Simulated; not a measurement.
The numbers below are computed, except where a source is named.
Ra VI, 83 electrons, occupied as [Xe] 4f14 5d10 6s1.5 6p3 5f0.5 (fractional occupations, a model configuration).

Level of theory: scalar-relativistic Kohn-Sham, exchange-only B88, spin-polarised, spherical densities, finite nucleus; open shells are filled with parallel spins first (spin-orbit coupling, left out, can overturn this in heavy ions); Fermi nuclear charge, rms radius 5.7211 fm (a radial shooting solver on a logarithmic mesh with Libxc functionals).

Energy parts (eV):
part                   energy
total              -679017.85
kinetic             784315.29
electron-nucleus  -1703059.68
Hartree             251459.18
exchange            -11732.65

Orbitals (lengths in bohr, moments of r in powers of bohr; <r^-3> diverges for s and p1/2; r(max) is where P^2 peaks):
[
 {"orbital": "1s up", "occ.": "1", "eigenvalue (eV)": "-104180.1", "<r^-3>": "-", "r(max)": "0.008785", "<r^2>": "0.0002963", "<r^4>": "2.474e-07"},
 {"orbital": "1s down", "occ.": "1", "eigenvalue (eV)": "-104180.0", "<r^-3>": "-", "r(max)": "0.008785", "<r^2>": "0.0002963", "<r^4>": "2.474e-07"},
 {"orbital": "2s up", "occ.": "1", "eigenvalue (eV)": "-19189.52", "<r^-3>": "-", "r(max)": "0.05166", "<r^2>": "0.004453", "<r^4>": "0.00003461"},
 {"orbital": "2s down", "occ.": "1", "eigenvalue (eV)": "-19189.45", "<r^-3>": "-", "r(max)": "0.05166", "<r^2>": "0.004453", "<r^4>": "0.00003461"},
 {"orbital": "2p up", "occ.": "3", "eigenvalue (eV)": "-16186.46", "<r^-3>": "39420", "r(max)": "0.04363", "<r^2>": "0.003896", "<r^4>": "0.00003023"},
 {"orbital": "2p down", "occ.": "3", "eigenvalue (eV)": "-16186.36", "<r^-3>": "39420", "r(max)": "0.04363", "<r^2>": "0.003896", "<r^4>": "0.00003023"},
 {"orbital": "3s up", "occ.": "1", "eigenvalue (eV)": "-4797.604", "<r^-3>": "-", "r(max)": "0.1459", "<r^2>": "0.02853", "<r^4>": "0.001227"},
 {"orbital": "3s down", "occ.": "1", "eigenvalue (eV)": "-4797.486", "<r^-3>": "-", "r(max)": "0.1459", "<r^2>": "0.02853", "<r^4>": "0.001227"},
 {"orbital": "3p up", "occ.": "3", "eigenvalue (eV)": "-3953.486", "<r^-3>": "9396", "r(max)": "0.1476", "<r^2>": "0.03012", "<r^4>": "0.001420"},
 {"orbital": "3p down", "occ.": "3", "eigenvalue (eV)": "-3953.359", "<r^-3>": "9396", "r(max)": "0.1476", "<r^2>": "0.03012", "<r^4>": "0.001420"},
 {"orbital": "3d up", "occ.": "5", "eigenvalue (eV)": "-3168.232", "<r^-3>": "1085", "r(max)": "0.1204", "<r^2>": "0.02501", "<r^4>": "0.001092"},
 {"orbital": "3d down", "occ.": "5", "eigenvalue (eV)": "-3168.120", "<r^-3>": "1085", "r(max)": "0.1204", "<r^2>": "0.02501", "<r^4>": "0.001092"},
 {"orbital": "4s up", "occ.": "1", "eigenvalue (eV)": "-1214.282", "<r^-3>": "-", "r(max)": "0.3259", "<r^2>": "0.1334", "<r^4>": "0.02552"},
 {"orbital": "4s down", "occ.": "1", "eigenvalue (eV)": "-1214.112", "<r^-3>": "-", "r(max)": "0.3259", "<r^2>": "0.1334", "<r^4>": "0.02552"},
 {"orbital": "4p up", "occ.": "3", "eigenvalue (eV)": "-937.9306", "<r^-3>": "2408", "r(max)": "0.3463", "<r^2>": "0.1543", "<r^4>": "0.03485"},
 {"orbital": "4p down", "occ.": "3", "eigenvalue (eV)": "-937.7534", "<r^-3>": "2408", "r(max)": "0.3463", "<r^2>": "0.1543", "<r^4>": "0.03483"},
 {"orbital": "4d up", "occ.": "5", "eigenvalue (eV)": "-642.0729", "<r^-3>": "250.6", "r(max)": "0.3502", "<r^2>": "0.1700", "<r^4>": "0.04479"},
 {"orbital": "4d down", "occ.": "5", "eigenvalue (eV)": "-641.8769", "<r^-3>": "250.6", "r(max)": "0.3502", "<r^2>": "0.1699", "<r^4>": "0.04476"},
 {"orbital": "4f up", "occ.": "7", "eigenvalue (eV)": "-322.2723", "<r^-3>": "54.35", "r(max)": "0.3079", "<r^2>": "0.1771", "<r^4>": "0.05751"},
 {"orbital": "4f down", "occ.": "7", "eigenvalue (eV)": "-322.0531", "<r^-3>": "54.37", "r(max)": "0.3079", "<r^2>": "0.1770", "<r^4>": "0.05741"},
 {"orbital": "5s up", "occ.": "1", "eigenvalue (eV)": "-291.6594", "<r^-3>": "-", "r(max)": "0.6883", "<r^2>": "0.5978", "<r^4>": "0.5043"},
 {"orbital": "5s down", "occ.": "1", "eigenvalue (eV)": "-291.1354", "<r^-3>": "-", "r(max)": "0.6884", "<r^2>": "0.5969", "<r^4>": "0.5018"},
 {"orbital": "5p up", "occ.": "3", "eigenvalue (eV)": "-208.9914", "<r^-3>": "528.4", "r(max)": "0.7646", "<r^2>": "0.7643", "<r^4>": "0.8420"},
 {"orbital": "5p down", "occ.": "3", "eigenvalue (eV)": "-208.3608", "<r^-3>": "530.1", "r(max)": "0.7646", "<r^2>": "0.7601", "<r^4>": "0.8290"},
 {"orbital": "5d up", "occ.": "5", "eigenvalue (eV)": "-118.4484", "<r^-3>": "42.54", "r(max)": "0.8805", "<r^2>": "1.121", "<r^4>": "1.923"},
 {"orbital": "5d down", "occ.": "5", "eigenvalue (eV)": "-117.2825", "<r^-3>": "43.37", "r(max)": "0.8785", "<r^2>": "1.096", "<r^4>": "1.823"},
 {"orbital": "6s up", "occ.": "1", "eigenvalue (eV)": "-82.6257", "<r^-3>": "-", "r(max)": "1.497", "<r^2>": "2.867", "<r^4>": "11.45"},
 {"orbital": "6s down", "occ.": "0.5", "eigenvalue (eV)": "-78.4617", "<r^-3>": "-", "r(max)": "1.476", "<r^2>": "2.817", "<r^4>": "11.18"},
 {"orbital": "6p up", "occ.": "3", "eigenvalue (eV)": "-61.9739", "<r^-3>": "96.74", "r(max)": "1.751", "<r^2>": "3.961", "<r^4>": "21.97"},
 {"orbital": "6p down", "occ.": "0", "eigenvalue (eV)": "-57.3480", "<r^-3>": "97.83", "r(max)": "1.736", "<r^2>": "4.009", "<r^4>": "22.91"},
 {"orbital": "5f up", "occ.": "0.5", "eigenvalue (eV)": "-41.8351", "<r^-3>": "3.424", "r(max)": "1.310", "<r^2>": "3.141", "<r^4>": "17.17"},
 {"orbital": "6d up", "occ.": "0", "eigenvalue (eV)": "-39.5526", "<r^-3>": "7.119", "r(max)": "2.254", "<r^2>": "6.675", "<r^4>": "63.32"},
 {"orbital": "5f down", "occ.": "0", "eigenvalue (eV)": "-38.4549", "<r^-3>": "3.799", "r(max)": "1.247", "<r^2>": "3.026", "<r^4>": "16.71"},
 {"orbital": "7s up", "occ.": "0", "eigenvalue (eV)": "-35.8342", "<r^-3>": "-", "r(max)": "3.044", "<r^2>": "10.82", "<r^4>": "158.3"},
 {"orbital": "6d down", "occ.": "0", "eigenvalue (eV)": "-35.7001", "<r^-3>": "6.144", "r(max)": "2.310", "<r^2>": "7.292", "<r^4>": "76.73"},
 {"orbital": "7p up", "occ.": "0", "eigenvalue (eV)": "-28.8333", "<r^-3>": "30.30", "r(max)": "3.576", "<r^2>": "14.76", "<r^4>": "294.1"}
]

The highest occupied level is 5f up at -41.835 eV. The configuration is held as typed, so some empty levels lie below it. Summed over all electrons, <r^2> = 40.47 bohr^2, which gives a Langevin (diamagnetic) susceptibility term of -32.1 x 10^-6 cm^3/mol. The spin density at the nucleus is 423.2 e/bohr^3 (1s -1.9, 2s 1.4, 3s 0.7, 4s 0.9, 5s -2.7, 6s 424.7). The electron density at the nucleus is 4.85e+06 e/bohr^3 (large components only). Spin moment in Bohr magnetons: 4.

The calculation behind this took 0.36 s on one thread (processor not recorded).
